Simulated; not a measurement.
Question: Species: neutral uranium. Configuration: [Rn] 5f3.5 6d0.5 7s2 (fractional occupations, a model configuration). All-electron calculation, scalar-relativistic Kohn-Sham, BLYP, spin-polarised, spherical densities, point nucleus; open shells are filled with parallel spins first (spin-orbit coupling, left out, can overturn this in heavy ions). Program: a radial shooting solver on a logarithmic mesh with Libxc functionals. Some entries of the table are withheld. Estimate them.

orbital,occ.,eigenvalue (eV),r(max) (bohr)
1s down,1,-116118.2,0.008111
1s up,1,-116118.2,0.008111
2s up,1,-21709.09,0.04826
2s down,1,-21709.08,0.04826
2p up,3,-18022.32,0.04127
2p down,3,-18022.31,0.04127
3s up,1,-5478.979,0.1366
3s down,1,-5478.699,0.1366
3p up,3,-4456.198,0.1395
3p down,3,-4455.906,0.1395
3d up,5,-3572.117,0.1140
3d down,5,-3571.889,0.1140
4s up,1,-1394.036,0.3042
4s down,1,-1393.842,0.3043
4p up,3,-1060.145,0.3254
4p down,3,-1059.983,0.3254
4d up,5,-725.1955,0.3285
4d down,5,-725.0201,0.3285
4f up,7,-370.1543,0.2854
4f down,7,-369.8781,0.2855
5s up,1,-308.1344,0.6330
5s down,1,-307.1764,0.6325
5p up,3,-205.1833,0.7040
5p down,3,-203.8974,0.7032
5d up,5,-97.2278,0.7976
5d down,5,-95.5872,0.7959
6s up,1,-46.9891,1.351
6s down,1,-45.1359,1.352
6p up,3,-22.5414,1.619
6p down,3,-21.0241,1.626
7s up,1,-4.0332,3.486
7s down,1,-3.6508,3.581
5f up,3.5,(1),(2)
6d up,0.5,(3),2.459
6d down,0,(4),2.569
5f down,0,(5),(6)

Answer: 
(1) 5f up eigenvalue (eV): -2.3335
(2) 5f up r(max) (bohr): 1.072
(3) 6d up eigenvalue (eV): -2.0230
(4) 6d down eigenvalue (eV): -1.3901
(5) 5f down eigenvalue (eV): -0.6372
(6) 5f down r(max) (bohr): 1.071

The run behind this took 0.4 s of wall time on one thread (processor not recorded).
